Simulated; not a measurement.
Md LXIV, 38 electrons, occupied as [Kr] 4d2 (the NIST ground configuration).

Method: scalar-relativistic Kohn-Sham, PBE, spin-unpolarised, spherical densities, point nucleus; computed with a radial shooting solver on a logarithmic mesh with Libxc functionals.

Energy parts (eV):
total: -879713.98
kinetic: 1108417.97
electron-nucleus: -2126786.13
Hartree: 149646.04
exchange-correlation: -10991.86

Orbitals (lengths in bohr, moments of r in powers of bohr):
1s: occ. 2; eigenvalue (eV) -150497.6; <r^4> 1.158e-07; <r> 0.01176
2s: occ. 2; eigenvalue (eV) -32252.39; <r^4> 0.00001504; <r> 0.04934
2p: occ. 6; eigenvalue (eV) -26487.33; <r^4> 0.00001536; <r> 0.04745
3s: occ. 2; eigenvalue (eV) -11047.03; <r^4> 0.0005030; <r> 0.1264
3p: occ. 6; eigenvalue (eV) -9464.672; <r^4> 0.0006384; <r> 0.1323
3d: occ. 10; eigenvalue (eV) -8343.168; <r^4> 0.0004845; <r> 0.1205
4s: occ. 2; eigenvalue (eV) -5218.618; <r^4> 0.007257; <r> 0.2533
4p: occ. 6; eigenvalue (eV) -4639.838; <r^4> 0.009487; <r> 0.2693
4d: occ. 2; eigenvalue (eV) -4193.539; <r^4> 0.009678; <r> 0.2671

The highest occupied level is 4d at -4193.5 eV. Summed over all electrons, <r^2> = 1.151 bohr^2, which gives a Langevin (diamagnetic) susceptibility term of -0.912 x 10^-6 cm^3/mol. The density falls to 0.001 e/bohr^3 at r = 0.73 bohr.

The calculation behind this took 0.12 s of wall time on one thread (processor not recorded).
